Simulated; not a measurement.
## Ligand exchange through a proton shuttle

Start structure (AlH3F4, closed shell), relaxed at PBE0-D4/def2-TZVP:

Al1  (-0.747, -0.471, -0.574)
H2  (0.438, 0.510, -1.100)
F3  (-0.534, -2.048, -0.971)
F4  (-2.238, 0.213, -0.596)
H5  (0.559, 0.210, 1.292)
F6  (-0.244, -0.391, 1.243)
H7  (1.215, 0.937, -0.109)
F8  (1.551, 1.040, 0.815)
(Å)

The step: AlHF₂ ([F][AlH][F]) + HF + HF → AlF₃ ([F][Al]([F])[F]) + HF + H₂; bonds formed: H2–H7, H5–F8; dative contacts that become bonds: Al1–F6; bonds broken: Al1–H2, H5–F6, H7–F8. Computed with an electronic-structure code (basis: def2-TZVPP and def2-QZVPP); correlated methods freeze the cores. Extrapolation: Hartree–Fock as exp(−7.88 √X), correlation as X^−2.97. Energies below are by CCSD(T) at an estimated basis limit (MP2 extrapolated from triple and quadruple zeta, plus CCSD(T) − MP2 in triple zeta).

(1) What are the electronic barrier and the energy of the step, from the start structure to the end structure? (An estimate is asked for; the value comes from the calculation.)

The T1 diagnostic stays at or below 0.012.

Answers

(1) The calculation gives: Barrier 0.086 eV; step energy -0.985 eV (downhill); reverse barrier, their difference, 1.072 eV. Barrier and step energy count from the start structure, the reverse barrier from the end structure.

The saddle point: One imaginary mode of 469i cm⁻¹.
```
  pair  start (Å)  saddle (Å)  end (Å)
Al1–F6       1.89        1.83     1.66
 H2–H7       1.33        1.13     0.76
 H5–F8       1.38        1.23     0.93
Al1–H2       1.63        1.66     2.02
 H5–F6       1.00        1.08     1.74
 H7–F8       0.99        1.07     2.13
```

Zero-point energy (harmonic, PBE0-D4): ZPE is 1.013 eV at the start and 0.942 eV at the saddle, so the barrier goes from 0.086 to 0.015 eV.

Labels in which every atom is bracketed show which atoms are joined, not bond orders.

For scale, one of the runs: CCSD(T)/def2-TZVPP, 208 basis functions, launched by `dft run in.yaml --threads 4 --pin off --events-out ev --progress --plain --max-ram 9574MiB`. The run took 24 s on 4 CPU threads of an Intel Xeon 6975P-C (shared host), with 3.4 GiB of host memory at its peak.
